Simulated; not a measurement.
Results of a calculation; reference values are marked as such.
Task: The mean radii <r> (bohr) of the occupied orbitals of an atom or ion are listed with their occupations. Level of theory: non-relativistic Kohn-Sham, PBE, spin-polarised, spherical densities, point nucleus (a radial shooting solver on a logarithmic mesh with Libxc functionals).

| orbital | occ. | <r> |
|---|---|---|
| 1s up | 1 | 0.01759 |
| 1s down | 1 | 0.01759 |
| 2s up | 1 | 0.07383 |
| 2s down | 1 | 0.07383 |
| 2p up | 3 | 0.06231 |
| 2p down | 3 | 0.06231 |
| 3s up | 1 | 0.1849 |
| 3s down | 1 | 0.1849 |
| 3p up | 3 | 0.1757 |
| 3p down | 3 | 0.1757 |
| 3d up | 5 | 0.1527 |
| 3d down | 5 | 0.1527 |
| 4s up | 1 | 0.4002 |
| 4s down | 1 | 0.4002 |
| 4p up | 3 | 0.4013 |
| 4p down | 3 | 0.4013 |
| 4d up | 5 | 0.4017 |
| 4d down | 5 | 0.4017 |
| 4f up | 7 | 0.3993 |
| 4f down | 7 | 0.3992 |
| 5s up | 1 | 0.8592 |
| 5s down | 1 | 0.8589 |
| 5p up | 3 | 0.9084 |
| 5p down | 3 | 0.9074 |
| 5d up | 5 | 1.059 |
| 5d down | 5 | 1.053 |
| 6s up | 1 | 1.976 |
| 6s down | 1 | 1.968 |
| 6p up | 3 | 2.214 |

Name the element and its charge. Open shells, if any, are filled with parallel spins first.

Result: Z = 86, radon, charge +3: Rn3+ in [Hg] 6p3. The 1s radius gives Z: for a bare nucleus <r> = 1.5/Z, 0.01744 bohr for Z = 86, and screening makes it slightly larger (0.01759 here). The occupations add up to 83, and the charge is Z minus that.

The calculation behind this took 0.33 s on one thread (processor not recorded).
